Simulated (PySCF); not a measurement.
## Computed structure and properties of [Tb(MeCOO)]2+

System: [Tb(MeCOO)]2+ (singlet in the valence; each metal's 4f electrons, 8 of them, lie in its core potential, out of spins and levels); start: template (Cs). Method: PySCF 2.14.0, RKS PBE, Tb lcecp-1-SVP with ECP54, O def2-SVP, C def2-SVP, H def2-SVP; non-relativistic Hamiltonian with scalar-relativistic core potentials where named; density fitting; no spin-orbit coupling.

Input of the relaxation:

```python
mol = gto.M(atom='''
Tb     0.00000     0.00000    -0.78307
O      1.10000     0.00000     1.41733
O     -1.10000     0.00000     1.41733
C      0.00000     0.00000     2.04733
C      0.00000     0.00000     3.55733
H     -1.02770     0.00000     3.92063
H      0.51380    -0.89000     3.92063
H      0.51380     0.89000     3.92063''',
    basis={'Tb': 'lcecp-1-SVP', 'O': 'def2-SVP', 'C': 'def2-SVP', 'H': 'def2-SVP'},
    ecp={'Tb': 'lcecp-1-SVP'},
    charge=2, spin=0)
mf = dft.RKS(mol, xc='PBE')
mf.grids.atom_grid = (50, 194)  # f atoms: unpruned, at least (60, 302)
mf = mf.density_fit()  # fitting sets: Tb AutoAux, O def2-universal-JKFIT, C def2-universal-JKFIT, H def2-universal-JKFIT
mf.conv_tol = 1e-08; mf.max_cycle = 55
mf.kernel(dm0)  # dm0: converged density of the start geometry
# quasi-Newton relaxation in Cartesian coordinates to a largest gradient under 0.00045 Eh/bohr, steps kept in the point group
```

Run from Python with OMP_NUM_THREADS=2; the lines above give its settings. Where DIIS fails, smearing, a level shift and second-order steps follow.
It took 38 s on 2 threads of Arm Neoverse V1 (shared host), from the converged density of the start.

Course of the relaxation:

```csv
step,energy above end (eV),largest force component within the symmetry (eV/Å)
0,1.2405,4.134
1,0.6155,3.814
2,0.0924,2.680
3,0.0217,1.039
4,0.0003,0.097
5,0.0001,0.027
6,0.0000,0.021
```

Relaxed geometry (Cs):

```xyz
8

Tb    0.0186    0.0000   -0.4857
O     1.0919    0.0000    1.3363
O    -1.1051    0.0000    1.3123
C    -0.0171    0.0000    2.0585
C    -0.0308    0.0000    3.5140
H    -1.0601    0.0000    3.9157
H     0.5512   -0.8793    3.8835
H     0.5512    0.8793    3.8835
```

```csv
contact,Å
Tb1–O2 (MeCOO),2.115
```

On the finer grid (75, 302):

```json
{
 "HOMO": "-17.89 eV",
 "LUMO": "-13.92 eV",
 "Dipole about the centre of mass": "1.02 D",
 "Set of Mulliken populations of Tb1 outside the core potential": "s 2.17, p 6.11, d 0.91, f 0.05",
 "D3(BJ) dispersion energy (not in the energies)": "-0.145 eV"
}
```

```tsv
atom	Mulliken (e)	Löwdin (e)	spin (e)
Tb1	1.76	1.63	0.00
O2	-0.28	-0.10	0.00
O3	-0.28	-0.09	0.00
C4	0.28	0.23	0.00
C5	0.02	-0.03	0.00
H6	0.15	0.10	0.00
H7	0.17	0.13	0.00
H8	0.17	0.13	0.00
```

The 4f levels lie in the core potential and are missing. Their spin isn't counted.

On the grid (50, 194), as all that follows. Harmonic modes: a minimum within the noise of the softest modes; lowest 50 cm⁻¹ (negative: unstable), highest 3126 cm⁻¹, zero-point energy 1.311 eV.

Taking off one MeCOO (charge -1, singlet; the rest: singlet) in vacuum, both parts rigid, costs 25.81 eV; the small basis without counterpoise inflates it. Most of it is the attraction of opposite charges; other ways to part are cheaper, and one spin state was tried for the rest.

Rigid scan of MeCOO along the line from its metal, all other atoms held (where the atom bridges, its other bond changes as well):

```
distance to the donors' midpoint (Å)  energy (eV)
                                1.51        1.539
                                1.61        0.605
                                1.71        0.134
                                1.81        0.000
                                1.91        0.106
                                2.01        0.379
                                2.21        1.211
```

One start shape was tried, so this needn't be the lowest isomer.

An lcecp potential fixes the number of 4f electrons, so in runs with it no electron can move into or out of that shell.
